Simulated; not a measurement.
Nb3+, 38 electrons, occupied as [Kr] 4d2 (the NIST ground configuration). All-electron calculation, Dirac Kohn-Sham, PBE, spin-unpolarised, spherical densities, point nucleus; open shells fill j = l - 1/2 first. Program: a radial shooting solver on a logarithmic mesh with Libxc functionals.

Normalised radial functions P(r) = r R(r) (large component), r in bohr:

r,3p3/2,3d5/2,5s1/2
0.002468,0.0049,0.0000,0.0298
0.003266,0.0084,0.0001,0.0376
0.004356,0.0144,0.0001,0.0472
0.005764,0.0244,0.0003,0.0579
0.007626,0.0409,0.0006,0.0694
0.01017,0.0685,0.0014,0.0809
0.01346,0.1114,0.0031,0.0896
0.01781,0.1772,0.0068,0.0927
0.02356,0.2737,0.0146,0.0854
0.03143,0.4108,0.0311,0.0617
0.04158,0.5773,0.0631,0.0190
0.05502,0.7530,0.1234,-0.0414
0.07279,0.8818,0.2300,-0.1070
0.09709,0.8676,0.4096,-0.1516
0.1285,0.6031,0.6652,-0.1359
0.17,0.0433,0.9843,-0.0395
0.2249,-0.7082,1.3018,0.1116
0.2999,-1.3866,1.5092,0.2288
0.3969,-1.6309,1.4825,0.1926
0.5251,-1.3692,1.2084,-0.0198
0.7004,-0.8115,0.7779,-0.2882
0.9267,-0.3370,0.3881,-0.3738
1.226,-0.0904,0.1397,-0.1512
1.622,-0.0140,0.0331,0.2786
2.164,-0.0010,0.0043,0.6392
2.863,0.0000,0.0003,0.6842
3.788,0.0000,0.0000,0.4536
5.012,0.0000,0.0000,0.1804
6.685,0.0000,0.0000,0.0371
8.845,0.0000,0.0000,0.0037

3p3/2: eigenvalue -373.00 eV, 1 radial node at r = 0.173 bohr, <r> = 0.449 bohr, 90 % of the charge inside 0.679 bohr. 3d5/2: eigenvalue -226.31 eV, 0 radial nodes, <r> = 0.434 bohr, 90 % of the charge inside 0.696 bohr. 5s1/2 (empty): eigenvalue -25.531 eV, 4 radial nodes at r = 0.0458, 0.184, 0.514, 1.36 bohr, <r> = 2.81 bohr, 90 % of the charge inside 4.00 bohr.

The run behind this needed 0.12 s of wall time on one thread of Arm Neoverse V2. The host was shared with other jobs.
